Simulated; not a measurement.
Consider the substitution at a C–Se bond: `C=C(Cl)[SeH]` + NH₃ → `C=C(N)Cl` + H₂Se.

Program: an electronic-structure code. Geometries: PBE0-D4/def2-TZVP. ΔE: electronic, gas phase. CCSD(T)/CBS is the MP2 limit (def2-TZVPP, def2-QZVPP) plus CCSD(T) − MP2 in def2-TZVPP, frozen cores. This one scheme is used for every species. DFT in def2-TZVPP. B3LYP here is the variant with VWN-RPA as its local correlation; programs differ in this. HSE06 is defined as in plane-wave codes. For Se outer-core shells are correlated without core-valence functions, which leaves a few kJ/mol of doubt a bond. Scalar relativity is left out up to krypton. One conformer a species, not always the lowest.

```csv
level,ΔE (kJ/mol),difference from CCSD(T)/CBS
LDA (SPW92),-24.5,-24.2
revPBE-D4,-7.1,-6.8
BLYP-D4,-6.0,-5.7
r2SCAN-D4,-13.0,-12.7
B97M-V,-11.9,-11.6
PBE0-D4,-12.4,-12.1
B3LYP-D4,-9.5,-9.2
r2SCANh-D4,-13.7,-13.4
r2SCAN0-D4,-14.7,-14.4
HSE06-D4,-12.1,-11.8
BHLYP-D4,-11.9,-11.6
CAM-B3LYP-D4,-16.0,-15.7
ωB97X-V,-12.5,-12.2
ωB97M-V,-10.7,-10.4
B2PLYP,-7.9,-7.6
PBE-QIDH,-9.1,-8.8
PBE,-12.0,-11.7
revPBE,-9.0,-8.7
r2SCAN,-13.5,-13.2
PBE0,-14.8,-14.5
B3LYP,-14.2,-13.9
r2SCANh,-14.3,-14.0
r2SCAN0,-15.4,-15.1
HSE06,-14.5,-14.2
CAM-B3LYP,-18.7,-18.4
LC-ωPBE,-17.1,-16.8
RPA@PBE/def2-TZVPP,-2.1,-1.8
HF/def2-SVP,-36.4,-36.1
MP2/def2-SVP,-22.6,-22.3
CCSD/def2-SVP,-27.4,-27.1
HF/def2-TZVPP,-20.3,-20.0
SCS-MP2/def2-TZVPP,1.4,1.7
CCSD/def2-TZVPP,-4.8,-4.5
CCSD(T)/def2-TZVPP,-1.9,-1.6
HF/def2-QZVPP,-20.0,-19.7
MP2/def2-QZVPP,4.3,4.6
SCS-MP2/def2-QZVPP,2.3,2.6
HF/CBS(def2),-19.9,-19.6
MP2/CBS(def2),4.9,5.2
CCSD/CBS(def2),-3.2,-2.9
CCSD(T)/CBS,-0.3,0
```

Largest T1 diagnostic among the species: 0.011.

From BLYP to BHLYP (50 % exact exchange), in def2-TZVPP and without D4, ΔE moves by −6.4 kJ/mol. Leaving LDA and LC-ωPBE aside and taking each functional with its dispersion term where it has one, the values spread over 10.1 kJ/mol, from CAM-B3LYP-D4 to BLYP-D4. LDA lies −12.5 kJ/mol from PBE without D4.

CCSD(T)/CBS has its own doubt, a few kJ/mol and more with outer-core shells, so smaller differences from it don't rank the levels.

Wall times of runs on species here (3 to 8 atoms): BLYP-D4/def2-TZVPP single point (4 runs), 0.46 to 2.7 s each; PBE0-D4/def2-TZVPP single point (4 runs), 0.46 to 4.2 s each; B3LYP-D4/def2-TZVPP single point (4 runs), 0.81 to 6.5 s each; r2SCANh-D4/def2-TZVPP single point (4 runs), 1.2 to 7 s each; CCSD(T)/def2-QZVPP single point (2 runs), 7.5 to 10 s each; PBE0-D4/def2-TZVP vibrational analysis (4 runs), 4.5 s to 2.5 min each. They ran on 2 threads of AMD EPYC 7R13 or Arm Neoverse V1. The hosts were shared, and the program was a development build.
